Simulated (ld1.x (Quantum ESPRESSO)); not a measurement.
Transferability test, ultrasoft potential for thulium (Tm)

| Property | Result |
| --- | --- |
| Element | thulium (Tm) |
| Generator | ld1.x (Quantum ESPRESSO) 7.5 |
| Type | ultrasoft |
| Functional | LDA (PZ) |
| Relativity | scalar-relativistic |
| Frozen core | [Kr] 4d10 |
| Valence charge | 23 |
| Reference configuration | 4f13 5s2 5p6 5d0 6s1.5 6p0 (charge +0.5) |
| Partial waves | 5s (bound): rcut 1.60, rcutus 1.80 bohr; 6s (bound): rcut 1.60, rcutus 1.80 bohr; 5p (bound): rcut 1.95, rcutus 2.55 bohr; 6p (bound, empty): rcut 1.95, rcutus 2.55 bohr; 5d (bound, empty): rcut 3.00, rcutus 4.20 bohr; 5d channel at 0.15 Ry: rcut 3.00, rcutus 4.20 bohr; 4f (bound): rcut 0.70, rcutus 0.85 bohr; 4f channel at -0.05 Ry: rcut 0.70, rcutus 0.85 bohr |
| Local potential | all-electron potential smoothed inside 2.15 bohr (lloc = -1) |
| Core correction | Bessel-smoothed model core, default radius (core density twice the valence density) |
| Augmentation charge | built from norm-conserving waves at rcut, not smoothed further |

Energies are relative to the spin-unpolarised reference configuration 4f13 5s2 5p6 5d0 6s1.5 6p0; without spin polarisation the order of configurations can differ from experiment. Not all tests gave a result: test run stopped at test 4 of 9 (negative rho).

Its overlap operator is not positive definite in a basis up to 400 Ry (lowest eigenvalue p -6.85, d -3.40), so the file is unfit for use: the generalised eigenproblem breaks down once the basis is large enough, and its test numbers describe a broken file.

```csv
valence configuration,charge,ΔE all-electron (eV),error AE − PS (meV)
4f13 5s2 5p6 5d0 6s2 6p0,0,-2.663,-255
4f13 5s2 5p6 5d0 6s1 6p0,+1,4.018,+394
4f13 5s2 5p6 5d0 6s0 6p0,+2,16.331,+1698
```

Levels in the configuration 4f13 5s2 5p6 5d0 6s1 6p0:

| level | all-electron (eV) | pseudo (eV) |
| --- | --- | --- |
| 4f | -10.057 | -11.049 |
| 5s | -60.357 | -61.100 |
| 5p | -33.848 | -34.544 |
| 6s | -9.447 | -8.505 |

These tests converged, but a pseudo level misses the all-electron one widely, so the file describes the atom poorly there or has found another state: 4f13 5s2 5p6 5d0 6s2 6p0: 4f by 1.6 eV.

A Bessel basis up to 400 Ry misses an occupied level by 1.21 Ry, so cutoffs and ghosts were not judged.  The potential misses its own reference levels by up to 1.3 eV, so it is not fit for use.

Cost: the run behind this took 2.3 s of wall time on one thread (processor not recorded).
